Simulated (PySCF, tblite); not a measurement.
Isomers of C4H13NOSi2. Method: GFN2-xTB as coded in tblite; computed harmonic values from a numerical Hessian at the method's own geometry, unscaled. The method is semi-empirical: single wavenumbers can be off by several per cent or more. Modes of hydrogen on silicon can be 10 to 20 % off. One conformer each.

Electronic energies: PBE0/pcSseg-1 single points on the GFN2-xTB geometries (PySCF, gas phase).

```tsv
SMILES	electronic energy, lowest = 0 (kJ/mol)
CN(C)[Si@H]1CC[SiH2]O1	0.0
C=C(C)[Si@@H](O)[SiH2]NC	185.2
[SiH3]O[SiH2]NCC1CC1	115.7
CN[SiH2]C(=O)CC[SiH3]	278.2
N[SiH2]CC(=O)CC[SiH3]	201.1
```

Q: How do GFN2-xTB zero-point energies change the relative energies?

A: 
```tsv
SMILES	ZPE (kJ/mol)	of it from modes above 1550 cm⁻¹	electronic (kJ/mol)	with ZPE, lowest = 0 (kJ/mol)	lowest mode (cm⁻¹)	rings
CN(C)[Si@H]1CC[SiH2]O1	435.4	218.2	0.0	0.0	50	1
[SiH3]O[SiH2]NCC1CC1	418.7	214.7	115.7	99.1	12i	1
C=C(C)[Si@@H](O)[SiH2]NC	422.7	235.5	185.2	172.4	25	0
N[SiH2]CC(=O)CC[SiH3]	412.9	226.4	201.1	178.6	23	0
CN[SiH2]C(=O)CC[SiH3]	415.2	221.4	278.2	258.0	36	0
```

The zero-point energies span 22.5 kJ/mol, from `N[SiH2]CC(=O)CC[SiH3]` to `CN(C)[Si@H]1CC[SiH2]O1`. Slightly imaginary modes are left out of the zero-point energy: `[SiH3]O[SiH2]NCC1CC1` 12.2i cm⁻¹. The order is unchanged.

Q: And how do the electronic energies of GFN2-xTB itself compare?

A: `CN(C)[Si@H]1CC[SiH2]O1` 2.3; `[SiH3]O[SiH2]NCC1CC1` 0.0; `C=C(C)[Si@@H](O)[SiH2]NC` 252.9; `N[SiH2]CC(=O)CC[SiH3]` 282.3; `CN[SiH2]C(=O)CC[SiH3]` 313.0 kJ/mol, lowest = 0. Against the energies above, taken from the same isomer `CN(C)[Si@H]1CC[SiH2]O1`, the largest difference is 118.0 kJ/mol.

Q: What do entropy and thermal enthalpy add at 298.15 K and 1 bar (rigid rotor, harmonic oscillator, one conformer each)?

A: 
```json
{"SMILES": "CN(C)[Si@H]1CC[SiH2]O1", "point group": "C1", "symmetry number": "1", "S (J/(mol K))": "433.7", "H − H(0) (kJ/mol)": "32.03", "ZPE + H − H(0) − TS (kJ/mol)": "338.2"}
{"SMILES": "C=C(C)[Si@@H](O)[SiH2]NC", "point group": "C1", "symmetry number": "1", "S (J/(mol K))": "488.5", "H − H(0) (kJ/mol)": "37.98", "ZPE + H − H(0) − TS (kJ/mol)": "315.0"}
{"SMILES": "CN[SiH2]C(=O)CC[SiH3]", "point group": "C1", "symmetry number": "1", "S (J/(mol K))": "465.3", "H − H(0) (kJ/mol)": "35.20", "ZPE + H − H(0) − TS (kJ/mol)": "311.7"}
```

Not tabulated: `[SiH3]O[SiH2]NCC1CC1` (lowest mode only 12i cm⁻¹); `N[SiH2]CC(=O)CC[SiH3]` (lowest mode only 23 cm⁻¹).

Wall times with 21 atoms in the input: PBE0/pcSseg-1 NMR shielding in PySCF (5 runs), 53 s to 2.7 min each. They ran on one thread of various Arm Neoverse and Intel Xeon processors. Each time covers all that its run computed. The hosts were shared with other jobs, which can slow a run.
